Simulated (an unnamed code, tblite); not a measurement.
Forces on `CC(C)(C(=O)c1ccccc1)S(C)(=O)=O` at its PBE0-D4/def2-SVP geometry. Charge 0, multiplicity 1.

The xTB rows come from tblite.

GFN2-xTB (tblite), largest force 1.49 eV/Å:

```xyz
29
positions Å, forces eV/Å
C    -1.782   -1.803   -0.935   -0.165   -0.102    0.004
C    -0.614   -1.169   -0.186   -0.112    0.544    0.273
C    -0.829   -1.263    1.322   -0.229    0.169    0.217
C    -0.357    0.250   -0.736   -0.085   -0.240    0.302
O    -0.562    0.458   -1.914    0.121   -0.035   -0.108
C     0.044    1.377    0.155    0.052   -0.120    0.110
C     1.044    1.281    1.132    0.021    0.046   -0.012
C     1.387    2.403    1.882   -0.045   -0.027   -0.076
C     0.728    3.615    1.680   -0.037   -0.044   -0.038
C    -0.259    3.717    0.700    0.048   -0.078    0.022
C    -0.586    2.608   -0.072    0.021    0.095    0.057
S     0.896   -2.180   -0.512    0.365   -0.088    1.024
C     1.083   -2.254   -2.282    0.250   -0.209   -0.849
O     2.043   -1.437    0.019   -1.034   -1.017   -0.318
O     0.621   -3.533   -0.028    0.486    1.273   -0.289
H    -1.700   -1.644   -2.017    0.021   -0.064    0.338
H    -1.827   -2.878   -0.711    0.090    0.364   -0.131
H    -2.721   -1.339   -0.599    0.279   -0.170   -0.104
H    -1.107   -2.292    1.588    0.128    0.319   -0.131
H     0.062   -0.990    1.898   -0.237   -0.147   -0.298
H    -1.646   -0.587    1.616    0.213   -0.223   -0.008
H     1.592    0.345    1.253   -0.161    0.396   -0.074
H     2.182    2.329    2.627   -0.319    0.032   -0.281
H     0.993    4.488    2.282   -0.104   -0.339   -0.238
H    -0.768    4.668    0.530    0.203   -0.363    0.061
H    -1.338    2.677   -0.861    0.262   -0.023    0.311
H     2.055   -2.745   -2.425   -0.395    0.236   -0.129
H     0.278   -2.862   -2.709    0.358    0.237    0.175
H     1.089   -1.240   -2.697    0.003   -0.421    0.192
```

PBE-D4/def2-TZVP (unnamed code), largest force 1.04 eV/Å:

```
C -0.164 -0.092 -0.116
C 0.002 -0.030 0.041
C -0.030 -0.015 0.219
C 0.133 -0.067 0.759
O -0.164 0.236 -1.001
C 0.033 -0.077 -0.026
C 0.055 -0.094 0.066
C 0.123 -0.030 0.082
C 0.045 0.142 0.098
C -0.081 0.111 -0.037
C -0.106 0.068 -0.073
S 0.314 -0.125 0.293
C -0.005 -0.010 -0.144
O -0.137 -0.211 -0.100
O 0.088 0.174 -0.067
H -0.016 -0.028 0.046
H -0.029 0.040 -0.017
H 0.016 -0.012 0.001
H -0.018 0.041 0.011
H -0.048 -0.011 -0.005
H 0.019 -0.021 -0.015
H -0.037 0.079 0.025
H -0.023 0.007 -0.025
H -0.010 -0.034 -0.021
H 0.014 -0.030 0.007
H 0.021 -0.004 0.030
H -0.028 0.017 -0.025
H 0.031 0.027 -0.009
H 0.004 -0.049 0.003
```

PBE0-D4/def2-TZVP (unnamed code), largest force 1.47 eV/Å:

```
C -0.157 -0.077 -0.117
C 0.233 -0.180 -0.038
C -0.042 0.005 0.222
C -0.032 0.085 -0.095
O 0.040 -0.018 0.233
C 0.105 0.180 0.077
C -0.049 0.052 -0.028
C -0.029 -0.010 -0.052
C -0.012 -0.042 -0.036
C 0.023 -0.057 0.006
C 0.029 -0.016 0.057
S 0.590 -0.365 0.684
C -0.003 -0.019 0.046
O -1.101 -0.831 -0.509
O 0.332 1.345 -0.456
H -0.023 -0.063 0.292
H -0.005 0.278 -0.058
H 0.235 -0.107 -0.065
H 0.050 0.268 -0.075
H -0.238 -0.073 -0.146
H 0.198 -0.166 -0.087
H -0.167 0.303 -0.002
H -0.221 0.022 -0.207
H -0.074 -0.247 -0.169
H 0.140 -0.263 0.047
H 0.204 -0.017 0.223
H -0.237 0.123 0.015
H 0.205 0.157 0.115
H 0.005 -0.267 0.123
```

Wall times with 29 atoms in the input: PBE-D4/def2-TZVP single point in the unnamed code, 30 s on 4 threads; PBE0-D4/def2-TZVP single point in the unnamed code, 70 s on 4 threads. They ran on AMD EPYC 7R43. The hosts were shared with other jobs. The unnamed code was a development build.
